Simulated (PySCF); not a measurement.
Species: C5H9F3N2.
InChI=1S/C5H9F3N2/c1-2-3-9-10-4-5(6,7)8/h4,9H,2-3H2,1H3/b10-4+

Torsions of this conformer, `[CH3:1][CH2:2][CH2:3][NH:4]/[N:5]=[CH:6]/[C:7]([F:8])([F:9])[F:10]`: C1–C2–C3–N4 179°, C2–C3–N4–N5 -79°, C3–N4–N5–C6 167°, N5–C6–C7–F8 -115°.

The closed-shell ground state was solved at several levels (PySCF, density fitting, gas phase, non-relativistic). Isolated species at its PBE0-D3(BJ)/def2-SVP geometry (one conformer only).

```json
{"level": "CAM-B3LYP/def2-SVPD", "basis functions": "281", "HOMO (eV)": "-8.20", "LUMO (eV)": "0.46", "gap (eV)": "8.66", "dipole (D)": "4.69"}
{"level": "PBE0/pcSseg-1", "basis functions": "215", "HOMO (eV)": "-6.81", "LUMO (eV)": "-0.45", "gap (eV)": "6.36", "dipole (D)": "4.56"}
```

**Question.** Estimate the row for mPW1PW91/pcSseg-1, a basis of 215 functions; the other rows only guide the guess.

**Answer.** HOMO -6.85 eV, LUMO -0.48 eV, gap 6.37 eV, dipole 4.58 D.

**Question.** How far do the dipole and the HOMO energy spread over the levels?

**Answer.** The dipole runs from 4.56 to 4.69 D (mean 4.61 D) and the HOMO from -8.20 to -6.81 eV.

Wall-clock times with 19 atoms in the input: mPW1PW91/pcSseg-1 NMR shielding, 20 s; PBE0/pcSseg-1 NMR shielding, 27 s; TDDFT CAM-B3LYP/def2-SVPD, 1.8 min. They ran on one thread of AMD EPYC 9R45. The times give a sense of scale, and aren't a controlled comparison. The hosts were shared with other jobs.
